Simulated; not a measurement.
The numbers below are computed, except where a source is named.
Ionisation ladder of uranium, from U III to U XXIV. Each ion is in the ground configuration listed by NIST, and IE = E(next ion) - E(this ion). Level of theory: scalar-relativistic Kohn-Sham, SCAN, spin-polarised, spherical densities, finite nucleus; open shells are filled with parallel spins first (spin-orbit coupling, left out, can overturn this in heavy ions); meta-GGA in the generalised Kohn-Sham scheme; Fermi nuclear charge, rms radius 5.8571 fm (a radial shooting solver on a logarithmic mesh with Libxc functionals).

species       configuration  IE, Delta-SCF (eV)  -e(HOMO) (eV)     HOMO  <r> HOMO (bohr)
U III              [Rn] 5f4              20.105         14.049    5f up             1.52
U IV               [Rn] 5f3              33.185         26.364    5f up             1.40
U V                [Rn] 5f2                   ?         40.118    5f up             1.32
U VI               [Rn] 5f1              63.044         55.062    5f up             1.26
U VII                  [Rn]              92.952         86.669       6p             1.63
U VIII             [Hg] 6p5              105.61         99.364  6p down             1.60
U IX               [Hg] 6p4                   ?         112.16  6p down             1.57
U X                [Hg] 6p3              136.88         130.04    6p up             1.54
U XI               [Hg] 6p2              150.57         143.88    6p up             1.52
U XII              [Hg] 6p1              164.43         157.56    6p up             1.50
U XIII                 [Hg]              212.55         205.39       6s             1.31
U XIV    [Xe] 4f14 5d10 6s1              230.60         223.29    6s up             1.29
U XV         [Xe] 4f14 5d10              328.49         316.10       5d            0.840
U XVI         [Xe] 4f14 5d9              353.92         341.36  5d down            0.830
U XVII        [Xe] 4f14 5d8                   ?         366.96  5d down            0.821
U XVIII       [Xe] 4f14 5d7                   ?         392.86  5d down            0.812
U XIX         [Xe] 4f14 5d6              431.81         419.00  5d down            0.802
U XX          [Xe] 4f14 5d5              468.41         454.95    5d up            0.794
U XXI         [Xe] 4f14 5d4              496.13         482.54    5d up            0.785
U XXII        [Xe] 4f14 5d3              524.10         510.40    5d up            0.777
U XXIII       [Xe] 4f14 5d2              552.30         538.52    5d up            0.770
U XXIV        [Xe] 4f14 5d1              580.63         566.84    5d up            0.762

Estimate the withheld Delta-SCF values.

Answer. U V: 47.550 eV (NIST 46); U IX: 118.58 eV (NIST 116); U XVII: 379.63 eV (NIST 375); U XVIII: 405.64 eV (NIST 402).

Timing: 23 timed runs behind this needed 0.32 to 0.5 s of wall time each (median 0.35 s), on one thread (processor not recorded).
